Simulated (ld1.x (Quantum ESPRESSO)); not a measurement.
Pseudopotential generation for praseodymium (Pr): TM, LDA (PZ), scalar-relativistic.

Pr (Z = 59), norm-conserving Troullier–Martins (Kleinman–Bylander form), made with ld1.x (Quantum ESPRESSO) 7.5 (LDA (PZ), scalar-relativistic). Core [Kr] 4d10, reference 4f3 5s2 5p6 5d0 6s1.75 6p0.25. Waves: 5s (bound): rc 2.70 bohr; 5d (bound, empty): rc 3.55 bohr; 4f (bound): rc 1.35 bohr; 5p (bound): rc 2.70 bohr. Local part: the p channel. Core correction: a·sin(br)/r model core inside 1.35 bohr.

Occupied shells without a wave of their own: 6p, 6s. They enter only through the test configuration that unscreens the potential, and ld1.x also counts them in the model core charge.

Task: Does the generator finish with these settings?

Result: No. ld1.x (Quantum ESPRESSO) 7.5 stopped with "run_pseudo: Errors in PS-KS equation": the pseudo-atom solver did not find the valence states with the expected number of nodes, which is the usual sign of a ghost state. Before that it printed "Warning: n=3, l=1 expected 1 nodes, found 0".

Run time: the run behind this lasted 0.74 s of wall time on one thread (processor not recorded).
